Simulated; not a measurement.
Results of a calculation; reference values are marked as such.
All-electron atom: Rn11+ in [Xe] 4f14 5d7.

Level of theory: scalar-relativistic Kohn-Sham, r2SCAN, spin-polarised, spherical densities, finite nucleus; open shells are filled with parallel spins first (spin-orbit coupling, left out, can overturn this in heavy ions); meta-GGA in the generalised Kohn-Sham scheme; Fermi nuclear charge, rms radius 5.6915 fm (a radial shooting solver on a logarithmic mesh with Libxc functionals).

Energy parts (hartree):
total: -23515.6233
kinetic: 26952.3397
electron-nucleus: -58490.0844
Hartree: 8435.8848
exchange-correlation: -413.7633

Orbitals (lengths in bohr, moments of r in powers of bohr; r(max) is where P^2 peaks):
orbital,occ.,eigenvalue (hartree),r(max),<1/r>
1s up,1,-3632.736,0.009126,109.2
1s down,1,-3632.736,0.009126,109.2
2s up,1,-668.2150,0.05340,25.72
2s down,1,-668.1863,0.05340,25.72
2p up,3,-567.7131,0.04490,22.18
2p down,3,-567.6898,0.04490,22.18
3s up,1,-169.3446,0.1506,9.533
3s down,1,-169.3393,0.1506,9.533
3p up,3,-140.8116,0.1518,8.516
3p down,3,-140.8042,0.1518,8.516
3d up,5,-113.3822,0.1240,7.949
3d down,5,-113.3639,0.1240,7.948
4s up,1,-45.64236,0.3373,4.126
4s down,1,-45.62056,0.3373,4.123
4p up,3,-36.25281,0.3572,3.687
4p down,3,-36.23466,0.3573,3.686
4d up,5,-25.87680,0.3617,3.324
4d down,5,-25.85410,0.3618,3.324
4f up,7,-14.58776,0.3209,2.960
4f down,7,-14.55960,0.3210,2.962
5s up,1,-13.91251,0.7176,1.808
5s down,1,-13.78859,0.7150,1.817
5p up,3,-11.09550,0.7925,1.585
5p down,3,-10.95061,0.7900,1.592
5d up,5,-7.82996,0.9021,1.332
5d down,2,-7.67491,0.8999,1.334

The highest occupied level is 5d down at -208.84 eV. Summed over all electrons, <r^2> = 20.06 bohr^2, which gives a Langevin (diamagnetic) susceptibility term of -15.9 x 10^-6 cm^3/mol. Spin moment in Bohr magnetons: 3. The electron density at the nucleus is 4.091e+06 e/bohr^3 (large components only). For comparison, the ionisation energy in NIST's Atomic Spectra Database is 218 eV (theoretical). In exact Kohn-Sham theory the highest level is minus the ionisation energy, but local and semilocal functionals leave it too shallow, through self-interaction and a potential that decays too fast; potentials with the right tail come closer.

Time and hardware: the calculation behind this took 0.22 s of wall time on one thread (processor not recorded).
